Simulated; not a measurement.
A set of 12 reactions (ligand exchange), with CCSD(T)/CBS values in kJ/mol:

```csv
reaction,ΔE
`C#C[SiH2]C[SiH3]` + H₂S → `C#C[SiH2]S` + `C[SiH3]`,-48.2
`C=[CH][SnH2][Br]` + NH₃ → `[NH2][SnH2][Br]` + `C=C`,-4.1
`F[SiH2]BC[SiH3]` + `[BH2][GeH2][OH]` → `[BH2][GeH2][O][SiH2]F` + `BC[SiH3]`,-149.0
`[OH][GeH]([F])[F]` + CH₃OH → `C[O][GeH]([F])[F]` + H₂O,-4.4
`FC(F)([SiH3])Cl` + `C[SiH](N)[AlH2]` → `C[SiH]([AlH2])N[SiH3]` + `FC(F)Cl`,-99.7
`[OH][GaH][SeH]` + `[NH2][InH2]` → `[OH][GaH][NH][InH2]` + H₂Se,46.9
`[OH][Ti]([OH])([F])[F]` + H–F → `[OH][Ti]([F])([F])[F]` + H₂O,-39.9
`CC#[C][GeH3]` + `C[SeH]` → `C[Se][GeH3]` + `C#CC`,-38.0
`O[SiH](Cl)Cl` + `N[SiH](O)F` → `O[Si@H](F)N[Si@H](O)Cl` + HCl,19.5
`Cl[CH2][AlH][Cl]` + NH₃ → `[NH2][AlH][CH2]Cl` + HCl,79.9
`C[O][Mg][NH2]` + H–F → `C[O][Mg][F]` + NH₃,-120.8
`FC([SiH3])O[SiH3]` + `C#CO` → `C#CO[SiH3]` + `OC(F)[SiH3]`,-8.2
```

Computed with an electronic-structure code on PBE0-D4/def2-TZVP structures; ΔE is electronic, products minus reactants. CBS: MP2 limit from def2 TZ/QZ plus the TZ coupled-cluster correction, frozen cores. This one scheme is used for every species. DFT in def2-TZVPP. B3LYP here is the variant with VWN-RPA as its local correlation; programs differ in this. Elements past krypton have def2 core potentials. For Br, Ga, Ge, In, Mg, Se, Sn, Ti outer-core shells are correlated without core-valence functions, which leaves a few kJ/mol of doubt a bond. Scalar relativity is left out up to krypton. One conformer a species, not always the lowest. Close contacts that the SMILES don't draw, and that count in the energies: H···Al 2.00 Å in `C[SiH]([AlH2])N[SiH3]`; Al···Cl 2.46 Å in `Cl[CH2][AlH][Cl]`; Cl···Al 2.70 Å in `[NH2][AlH][CH2]Cl`.

**Question.** Give the mean, mean absolute and largest difference (level minus CCSD(T)/CBS, kJ/mol) for: PBE-D4, r2SCAN-D4, ωB97X-V, B2PLYP, PBE, r2SCAN, B3LYP, HF/def2-TZVPP, SCS-MP2/def2-TZVPP, CCSD/def2-TZVPP, HF/def2-QZVPP, SCS-MP2/def2-QZVPP, HF/CBS(def2), MP2/CBS(def2). (An estimate is asked.)

**Answer.** Computed: 
```tsv
level	mean	mean absolute	largest
PBE-D4	3.1	5.9	27.1
r2SCAN-D4	0.2	4.5	-10.3
ωB97X-V	0.0	3.5	-9.5
B2PLYP	-0.7	4.3	-6.3
PBE	3.6	7.7	26.1
r2SCAN	0.4	4.9	-10.8
B3LYP	0.2	6.4	10.7
HF/def2-TZVPP	-2.6	9.0	-28.6
SCS-MP2/def2-TZVPP	-1.4	3.1	-10.7
CCSD/def2-TZVPP	-0.5	2.6	6.7
HF/def2-QZVPP	-3.6	9.5	-31.0
SCS-MP2/def2-QZVPP	-1.6	3.0	-11.1
HF/CBS(def2)	-3.7	9.5	-31.4
MP2/CBS(def2)	-0.6	2.6	-7.0
```

The largest T1 diagnostic in the set is 0.023, for `[OH][Ti]([F])([F])[F]` (customary mark 0.02).

CCSD(T)/CBS is a level of theory with its own doubt, and the functionals carry their triple-zeta basis error, so these figures describe this set and don't rank the functionals.

Wall times of runs on species here (2 to 15 atoms): PBE-D4/def2-TZVPP single point (43 runs), 0.2 to 8 s each on 2 to 4 threads, plus one NVIDIA H100 GPU for 2 of the runs; wB97X-V/def2-TZVPP single point (43 runs), 0.4 to 14 s each on 2 to 4 threads, plus one NVIDIA H100 GPU for 2 of the runs; PBE0-D4/def2-TZVP relaxation (43 runs), 0.6 to 94 s each on 2 to 4 threads, plus one NVIDIA H100 GPU for 3 of the runs; PBE0-D4/def2-TZVP vibrational analysis (33 runs), 0.8 s to 3.4 min each on 2 to 4 threads, plus one NVIDIA H100 GPU for one of the runs. They ran on various AMD EPYC, Arm Neoverse and Intel Xeon processors (where recorded). Some hosts and some GPUs were shared, and the program was a development build.
